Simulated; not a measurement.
Values are calculated unless marked as measured or tabulated.
All-electron atom: Rn II in [Hg] 6p5 (the NIST ground configuration). Level of theory: Dirac Kohn-Sham, LDA (Slater exchange, Perdew-Wang correlation), spin-unpolarised, spherical densities, point nucleus; open shells fill j = l - 1/2 first (a radial shooting solver on a logarithmic mesh with Libxc functionals).

Normalised radial functions P(r) = r R(r) (large component), r in bohr:

r           5p3/2    5f5/2
0.002062   0.0082   0.0000
0.003524   0.0213   0.0000
0.006071   0.0535   0.0000
0.01038    0.1218   0.0000
0.01788    0.2408   0.0000
0.0308     0.3494   0.0001
0.05264    0.2162   0.0008
0.09069   -0.3090   0.0033
0.155     -0.3608   0.0095
0.2671     0.6117   0.0149
0.4565     0.0427   0.0052
0.7864    -1.2545  -0.0196
1.355     -0.5862  -0.0408
2.316     -0.0486  -0.0612
3.99      -0.0004  -0.1072
6.819     0.0000  -0.1860
11.75     0.0000  -0.2609
20.08      0.0000  -0.1907
34.6       0.0000  -0.0318

5p3/2: eigenvalue -128.02 eV, 3 radial nodes at r = 0.0679, 0.193, 0.463 bohr, <r> = 0.896 bohr, 90 % of the charge inside 1.28 bohr. 5f5/2 (empty): eigenvalue -0.930 eV, 1 radial node at r = 0.520 bohr, <r> = 14.6 bohr, 90 % of the charge inside 22.4 bohr.

Timing: the run behind this took 0.26 s of wall time on one thread (processor not recorded).
